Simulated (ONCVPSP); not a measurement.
# PBE ONCV dataset for Lu (Z = 71), scalar-relativistic all-electron reference.

ONCVPSP 4.0.1 was run on this input:

```
# ATOM AND REFERENCE CONFIGURATION
# atsym  z   nc   nv     iexc    psfile
  Lu 71.00   10    5        4      upf
#
#   n    l    f
    1    0    2.00
    2    0    2.00
    2    1    6.00
    3    0    2.00
    3    1    6.00
    3    2   10.00
    4    0    2.00
    4    1    6.00
    4    2   10.00
    4    3   14.00
    5    0    2.00
    5    1    6.00
    5    2    1.00
    6    0    1.75
    6    1    0.25
#
# PSEUDOPOTENTIAL AND OPTIMIZATION
# lmax
    2
#
#   l,   rc,      ep,       ncon, nbas, qcut
    0    1.50    0.00    5   10   10.60
    1    2.40    0.00    4    7    5.70
    2    2.60    0.00    3    8    7.40
#
# LOCAL POTENTIAL
# lloc, lpopt,  rc(5),   dvloc0
    4    5    1.10    0.00
#
# VANDERBILT-KLEINMAN-BYLANDER PROJECTORs
# l, nproj, debl
    0    2    2.10
    1    2    2.20
    2    2    1.20
#
# MODEL CORE CHARGE
# icmod, fcfact, rcfact
    3    4.50    1.05
#
# LOG DERIVATIVE ANALYSIS
# epsh1, epsh2, depsh
   -4.00    5.00    0.02
#
# OUTPUT GRID
# rlmax, drl
    6.00    0.01
#
# TEST CONFIGURATIONS
# ncnf
    4
# nvcnf
#   n    l    f
    5
    5    0    2.00
    5    1    6.00
    5    2    1.00
    6    0    2.00
    6    1    0.00
#
    5
    5    0    2.00
    5    1    6.00
    5    2    1.00
    6    0    1.00
    6    1    0.00
#
    5
    5    0    2.00
    5    1    6.00
    5    2    1.00
    6    0    0.00
    6    1    0.00
#
    5
    5    0    2.00
    5    1    6.00
    5    2    1.50
    6    0    1.50
    6    1    0.00
#
```

Command:

```bash
oncvpsp.x < Lu.dat > Lu.out
```

The program printed (shortened: citation, most of the input echo, consistency checks and plot data are left out):

```
ONCVPSP  (Optimized Norm-Conservinng Vanderbilt PSeudopotential)
scalar-relativistic version 4.0.1

#   n    l    f        energy (Ha)
    1    0    2.00    -2.3242821E+03
    2    0    2.00    -3.9565594E+02
    2    1    6.00    -3.4804107E+02
    3    0    2.00    -8.9675473E+01
    3    1    6.00    -7.5389453E+01
    3    2   10.00    -5.8251464E+01
    4    0    2.00    -1.7863138E+01
    4    1    6.00    -1.3176540E+01
    4    2   10.00    -7.0664660E+00
    4    3   14.00    -3.6739157E-01
    5    0    2.00    -2.2577445E+00
    5    1    6.00    -1.1773368E+00
    5    2    1.00    -7.4751767E-02
    6    0    1.75    -1.7951175E-01
    6    1    0.25    -5.5751024E-02

Reference configufation results
  iterations    42
  all-electron total energy (Ha)   -1.45633136D+04

Begin loop to  construct optimized pseudo wave functions
and semi-local pseudopoentials for all angular momenta

Calculating optimized projector #   1

 for l=   0

    Fraction of norm inside rc  0.814170
    Optimizing pswf for qcut=  10.61 a_B^-1,  ecut=  56.28 Ha
    Residual kinetic energy error=  5.16D-08 Ha
 ERROR pspot:  first pseudo wave function has node,          program will stop
 ERROR pspot: try changing psp parameters for this l
```

The run stopped because the optimised pseudo-wave of the first projector has a node, so the radial equation cannot be inverted for a potential.

The run took about 0.27 s on one core of a shared server CPU.
